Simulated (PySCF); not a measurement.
Someone meant to run B3LYP/def2-SVP (PySCF) on C2H5Cd, doublet, at a GFN2-xTB geometry (such geometries of metal compounds can be far from the true shape) (the spin is typed, not shown lowest) (core potentials on Cd).

Input for PySCF:
```python
from pyscf import gto, scf, dft

mol = gto.Mole()
mol.atom = '''
Cd
C  1 2.475273
C  2 1.515785 1 102.864367
H  2 1.092677 3 1.949153 1 117.869765
H  2 1.092677 4 110.468231 3 -124.936394
H  3 1.095129 2 110.990853 5 -57.382827
H  3 1.095129 6 108.680251 2 122.326165
H  3 1.097172 7 107.090232 6 -115.372393
'''
mol.basis = 'def2-svp'
mol.ecp = {'Cd': 'def2-svp'}
mol.spin = 1
mol.verbose = 4
mol.build()

mf = dft.UKS(mol)
mf.xc = 'b3lyp'
mf.kernel()
mf.analyze()
```

The log (banner, timings and long lists left out):

```
PySCF version 2.14.0

[INPUT] verbose = 4
[INPUT] num. atoms = 8
[INPUT] num. electrons = 37
[INPUT] charge = 0
[INPUT] spin (= nelec alpha-beta = 2S) = 1
[INPUT] symmetry False subgroup None
[INPUT] Mole.unit = angstrom
[INPUT] Symbol           X                Y                Z      unit          X                Y                Z       unit  Magmom
[...]
nuclear repulsion = 104.851298351214
number of shells = 38
number of NR pGTOs = 140
number of NR cGTOs = 84
basis = def2-svp
ecp = {'Cd': 'def2-svp'}

******** <class 'pyscf.dft.uks.UKS'> ********
method = UKS
initial guess = minao
damping factor = 0
level_shift factor = 0
DIIS = <class 'pyscf.scf.diis.CDIIS'>
diis_start_cycle = 1
diis_space = 8
diis_damp = 0
SCF conv_tol = 1e-09
SCF conv_tol_grad = None
SCF max_cycles = 50
direct_scf = True
direct_scf_tol = 1e-13
number electrons alpha = 19  beta = 18
XC library pyscf.dft.libxc version 7.1.2
    S. Lehtola, C. Steigemann, M. J. T. Oliveira, and M. A. L. Marques,  SoftwareX 7, 1–5 (2018)
XC functionals = b3lyp
    P. J. Stephens, F. J. Devlin, C. F. Chabalowski, and M. J. Frisch,  J. Phys. Chem. 98, 11623 (1994)
radial grids:
    Treutler-Ahlrichs [JCP 102, 346 (1995); DOI:10.1063/1.469408] (M4) radial grids

becke partition: Becke, JCP 88, 2547 (1988); DOI:10.1063/1.454033
pruning grids: <function nwchem_prune>
grids dens level: 3
symmetrized grids: False
atomic radii adjust function: <function treutler_atomic_radii_adjust>
small_rho_cutoff = 0
Set gradient conv threshold to 3.16228e-05
tot grids = 99672
init E= -232.236807356596

cycle= 1 E= -243.61776983541  delta_E= -11.4  |g|= 1.48  |ddm|= 16.3

cycle= 2 E= -201.554975901473  delta_E= 42.1  |g|= 4.71  |ddm|=  662
cycle= 3 E= -244.560950072504  delta_E=  -43  |g|= 0.887  |ddm|=  666
cycle= 4 E= -244.978794409583  delta_E= -0.418  |g|= 0.547  |ddm|= 6.73
cycle= 5 E= -245.105656423493  delta_E= -0.127  |g|= 0.197  |ddm|= 1.46
cycle= 6 E= -245.128047291201  delta_E= -0.0224  |g|= 0.0545  |ddm|= 1.21
cycle= 7 E= -245.12967618687  delta_E= -0.00163  |g|= 0.0165  |ddm|= 0.262
cycle= 8 E= -245.129860066681  delta_E= -0.000184  |g|= 0.00701  |ddm|= 0.0601
cycle= 9 E= -245.129902741719  delta_E= -4.27e-05  |g|= 0.00266  |ddm|= 0.0329
cycle= 10 E= -245.1299115535  delta_E= -8.81e-06  |g|= 0.00145  |ddm|= 0.0152
cycle= 11 E= -245.129916774217  delta_E= -5.22e-06  |g|= 0.000826  |ddm|= 0.0142
cycle= 12 E= -245.129920432704  delta_E= -3.66e-06  |g|= 0.000462  |ddm|= 0.0154
[...]
converged SCF energy = -245.129922099305  <S^2> = 0.75727756  2S+1 = 2.0072644
Total Energy =                        -245.129922099304764
[...]
spin_pop of  0 Cd 4dz^2    -0.00014
spin_pop of  0 Cd 4dxz      0.00115
spin_pop of  0 Cd 4dx2-y2    0.00210
spin_pop of  0 Cd 5dxy      0.00017
spin_pop of  0 Cd 5dyz      0.00018
spin_pop of  0 Cd 5dz^2     0.00006
spin_pop of  0 Cd 5dxz      0.00050
spin_pop of  0 Cd 5dx2-y2    0.00007
spin_pop of  0 Cd 4f-3      0.00000
spin_pop of  0 Cd 4f-2     -0.00000
spin_pop of  0 Cd 4f-1      0.00000
spin_pop of  0 Cd 4f+0      0.00000
spin_pop of  0 Cd 4f+1      0.00000
spin_pop of  0 Cd 4f+2     -0.00000
spin_pop of  0 Cd 4f+3      0.00000
spin_pop of  1 C 1s       -0.00001
spin_pop of  1 C 2s        0.05102
spin_pop of  1 C 3s        0.00029
spin_pop of  1 C 2px       0.02851
spin_pop of  1 C 2py       0.85381
spin_pop of  1 C 2pz      -0.00145
spin_pop of  1 C 3px      -0.00139
spin_pop of  1 C 3py       0.00474
spin_pop of  1 C 3pz      -0.00020
spin_pop of  1 C 3dxy      0.00042
spin_pop of  1 C 3dyz      0.00041
spin_pop of  1 C 3dz^2     0.00010
spin_pop of  1 C 3dxz      0.00007
spin_pop of  1 C 3dx2-y2    0.00019
spin_pop of  2 C 1s       -0.00000
spin_pop of  2 C 2s       -0.00229
spin_pop of  2 C 3s       -0.00021
spin_pop of  2 C 2px      -0.00575
spin_pop of  2 C 2py      -0.01509
spin_pop of  2 C 2pz      -0.00396
spin_pop of  2 C 3px       0.00009
spin_pop of  2 C 3py       0.00094
spin_pop of  2 C 3pz      -0.00024
spin_pop of  2 C 3dxy      0.00015
spin_pop of  2 C 3dyz      0.00080
spin_pop of  2 C 3dz^2     0.00001
spin_pop of  2 C 3dxz     -0.00001
spin_pop of  2 C 3dx2-y2    0.00001
spin_pop of  3 H 1s       -0.00393
spin_pop of  3 H 2s        0.00024
spin_pop of  3 H 2px      -0.00000
spin_pop of  3 H 2py       0.00030
spin_pop of  3 H 2pz      -0.00004
spin_pop of  4 H 1s       -0.02393
spin_pop of  4 H 2s        0.00015
spin_pop of  4 H 2px      -0.00014
spin_pop of  4 H 2py       0.00050
spin_pop of  4 H 2pz      -0.00003
spin_pop of  5 H 1s        0.04368
spin_pop of  5 H 2s        0.00034
spin_pop of  5 H 2px       0.00005
spin_pop of  5 H 2py       0.00003
spin_pop of  5 H 2pz       0.00003
spin_pop of  6 H 1s       -0.00070
spin_pop of  6 H 2s       -0.00026
spin_pop of  6 H 2px      -0.00001
spin_pop of  6 H 2py       0.00003
spin_pop of  6 H 2pz      -0.00001
spin_pop of  7 H 1s        0.03958
spin_pop of  7 H 2s        0.00023
spin_pop of  7 H 2px       0.00001
spin_pop of  7 H 2py       0.00005
spin_pop of  7 H 2pz       0.00002
In total            19.00000 | 18.00000
Dipole moment(X, Y, Z, Debye):  5.84830,  0.02633,  2.08079
```

Q: What went wrong, and how is it mended?

A: The angle in row 4 of the Z-matrix is in radians. The run ends without an error, but with the wrong result: -245.12992 Eh against -246.90687 Eh for the correct input (1115.1 kcal/mol). Signs: nuclear repulsion 104.85 Eh in place of 98.43 Eh. Mend: give it in degrees.
```diff
 C  2 1.515785 1 102.864367
-H  2 1.092677 3 1.949153 1 117.869765
+H  2 1.092677 3 111.678229 1 117.869765
 H  2 1.092677 4 110.468231 3 -124.936394
```
